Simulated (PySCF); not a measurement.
**Fine-structure interval of Th(59+) by level of theory**

Th(59+) [Ar] 3d10 4s2 4p1 [4p1/2^1, M_J = 1/2] → Th(59+) [Ar] 3d10 4s2 4p1 [4p3/2^1, M_J = 3/2], as a difference of total energies. Computed with PySCF 2.14 in an even-tempered Gaussian basis (16 s from 10 bohr⁻², ratio 2.8; 14 p from 13 bohr⁻², ratio 2.8; 8 d from 24 bohr⁻², ratio 2.8; 4 f from 54 bohr⁻², ratio 3), with the two-component X2C-1e Hamiltonian. Correlated levels: [Ne] frozen; the 78 highest virtual spinors dropped. "Screened" scales the spin-orbit matrix elements by Boettger's factors to mimic the two-electron term; Breit and QED terms are absent.

| method | fine-structure interval (cm⁻¹) |
| --- | --- |
| GHF (screened spin-orbit) | 2238200 |
| GMP2 (screened spin-orbit) | 2234700 |
| GHF (bare spin-orbit) | 2298500 |
